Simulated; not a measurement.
All-electron atom: Fm XXII in [Xe] 4f14 5d10 6s1. Method: scalar-relativistic Kohn-Sham, LDA (Slater exchange, VWN5 correlation), spin-polarised, spherical densities, finite nucleus; open shells are filled with parallel spins first (spin-orbit coupling, left out, can overturn this in heavy ions); Fermi nuclear charge, rms radius 5.89 fm (estimated from 0.836 A^(1/3) + 0.57 fm); computed with a radial shooting solver on a logarithmic mesh with Libxc functionals.

Radial electron density D(r) = 4 pi r^2 rho(r):

```
   r/bohr * D(r) (the largest magnitude, 202, reaches the edge; | marks zero)
 0.001005 |        *
 0.001151 |          *
 0.001319 |            *
 0.001511 |              *
 0.001745 |                *
 0.001999 |                   *
  0.00229 |                      *
 0.002645 |                         *
  0.00303 |                            *
 0.003472 |                              *
 0.004009 |                                 *
 0.004593 |                                    *
 0.005263 |                                      *
 0.006029 |                                       *
 0.006963 |                                        *
 0.007978 |                                       *
  0.00914 |                                      *
  0.01056 |                                     *
  0.01209 |                                   *
  0.01385 |                                  *
    0.016 |                                  *
  0.01833 |                                    *
    0.021 |                                       *
  0.02406 |                                           *
  0.02779 |                                                *
  0.03184 |                                                    *
  0.03648 |                                                      *
  0.04212 |                                                     *
  0.04826 |                                                  *
  0.05529 |                                             *
  0.06386 |                                           *
  0.07316 |                                            *
  0.08382 |                                                *
  0.09603 |                                                    *
   0.1109 |                                                    *
   0.1271 |                                                *
   0.1456 |                                        *
   0.1681 |                                  *
   0.1926 |                                 *
   0.2207 |                                    *
   0.2548 |                                       *
    0.292 |                                    *
   0.3345 |                             *
   0.3832 |                    *
   0.4426 |               *
   0.5071 |             *
   0.5809 |            *
   0.6709 |          *
   0.7686 |       *
   0.8806 |    *
    1.017 | *
    1.165 |*
    1.335 *
    1.529 *
    1.766 *
    2.024 *
    2.318 *
```

D(r) has 4 maxima, at r = 0.00719, 0.0374, 0.106, 0.257 bohr, and minima at 0.0150, 0.0659, 0.184 bohr, inside which lie 1.81, 10.71, 30.08 electrons.

The calculation behind this took 0.27 s (wall time) on one thread (processor not recorded).
